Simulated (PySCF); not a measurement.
A species of formula C6H16N2Si has this rotational fingerprint, computed with PBE0/pcSseg-1 in PySCF (dipole) on a GFN2-xTB geometry, gas phase:

| Quantity | Value |
| --- | --- |
| Rotational constants | A = 2582, B = 917.7, C = 812.1 MHz |
| Dipole components | \|μa\| = 0.45 D, \|μb\| = 0.36 D, \|μc\| = 0.04 D |
| Inertial defect | -124.13 u·Å² |
| κ | -0.88 |

Question: Which structure is it? (One computed conformer of each.)
A. `[CH3:1][C:2]([CH3:3])([CH3:4])[C@H:5]1[CH2:6][NH:7][SiH2:8][NH:9]1` with C2–C5–C6–N7 158°, C5–C6–N7–Si8 -31°, C6–N7–Si8–N9 14°, N7–Si8–N9–C5 8°
B. `[CH3:1][CH2:2][N:3]([SiH3:4])[N:5]1[CH2:6][CH2:7][CH2:8][CH2:9]1` with C1–C2–N3–Si4 -123°, C2–N3–N5–C6 107°, N3–N5–C6–C7 146°, N5–C6–C7–C8 -34°, C6–C7–C8–C9 39°, C7–C8–C9–N5 -30°
C. `[CH3:1][CH2:2][N:3]([SiH3:4])/[N:5]=[CH:6]\[CH:7]([CH3:8])[CH3:9]` with C1–C2–N3–Si4 -83°, C2–N3–N5–C6 -171°, N5–C6–C7–C8 -103°
D. `[CH2:1]=[C:2]([SiH2:3][NH2:4])[N:5]([CH3:6])[CH2:7][CH2:8][CH3:9]` with C1–C2–Si3–N4 -123°, C2–Si3–N4–H 178° and 44°, C1–C2–N5–C6 -159°, C2–N5–C7–C8 -78°, N5–C7–C8–C9 177°
E. `[CH3:1][CH2:2][CH2:3][Si@:4]1([NH2:5])[CH2:6][CH2:7][N:8]1[CH3:9]` with C1–C2–C3–Si4 -57°, C2–C3–Si4–N5 -33°, C3–Si4–N5–H -24° and -170°
F. `[CH3:1][C@H:2]1[CH2:3][CH2:4][NH:5][N:6]1[SiH:7]([CH3:8])[CH3:9]` with N5–N6–Si7–C8 -85°, C1–C2–C3–C4 121°, C2–C3–C4–N5 -22°, C3–C4–N5–N6 36°, C4–N5–N6–Si7 112°

Answer: A. It is CC(C)(C)[C@H]1CN[SiH2]N1, an asymmetric top, point group C1. The candidates at the same level (rigid rotor, commonest isotopes):

```json
{"SMILES": "CCN([SiH3])/N=C\\C(C)C", "A (MHz)": "2203", "B (MHz)": "752.6", "C (MHz)": "666.1", "μa (D)": "0.35", "μb (D)": "0.86", "μc (D)": "0.57", "Δ (u·Å²)": "-142.25", "point group": "C1", "rotor": "asymmetric top"}
{"SMILES": "CC(C)(C)[C@H]1CN[SiH2]N1", "A (MHz)": "2582", "B (MHz)": "917.7", "C (MHz)": "812.1", "μa (D)": "0.45", "μb (D)": "0.36", "μc (D)": "0.04", "Δ (u·Å²)": "-124.13", "point group": "C1", "rotor": "asymmetric top"}
{"SMILES": "CCN([SiH3])N1CCCC1", "A (MHz)": "1899", "B (MHz)": "1017", "C (MHz)": "832.0", "μa (D)": "0.84", "μb (D)": "0.01", "μc (D)": "0.10", "Δ (u·Å²)": "-155.54", "point group": "C1", "rotor": "asymmetric top"}
{"SMILES": "C=C([SiH2]N)N(C)CCC", "A (MHz)": "2894", "B (MHz)": "670.3", "C (MHz)": "597.2", "μa (D)": "0.09", "μb (D)": "1.00", "μc (D)": "0.57", "Δ (u·Å²)": "-82.37", "point group": "C1", "rotor": "near-prolate asymmetric top"}
{"SMILES": "CCC[Si@]1(N)CCN1C", "A (MHz)": "1940", "B (MHz)": "998.2", "C (MHz)": "852.2", "μa (D)": "0.61", "μb (D)": "0.65", "μc (D)": "0.52", "Δ (u·Å²)": "-173.81", "point group": "C1", "rotor": "asymmetric top"}
{"SMILES": "C[C@H]1CCNN1[SiH](C)C", "A (MHz)": "1990", "B (MHz)": "942.7", "C (MHz)": "905.3", "μa (D)": "1.51", "μb (D)": "0.41", "μc (D)": "0.62", "Δ (u·Å²)": "-231.78", "point group": "C1", "rotor": "near-prolate asymmetric top"}
```

`C=C([SiH2]N)N(C)CCC` has B 27 % too low; `CCC[Si@]1(N)CCN1C` has A 25 % too low; `CCN([SiH3])N1CCCC1` has A 26 % too low; `C[C@H]1CCNN1[SiH](C)C` has A 23 % too low; `CCN([SiH3])/N=C\C(C)C` has B 18 % too low. No structure here is proved a minimum.

Timing: 6 timed runs behind this (PBE0/pcSseg-1 NMR shielding; inputs of 25 atoms) took 30 s to 3 min of wall time each (median 2.2 min), on one thread of various AMD EPYC, Arm Neoverse and Intel Xeon processors (where recorded). Some hosts were shared with other jobs, which can slow a run.
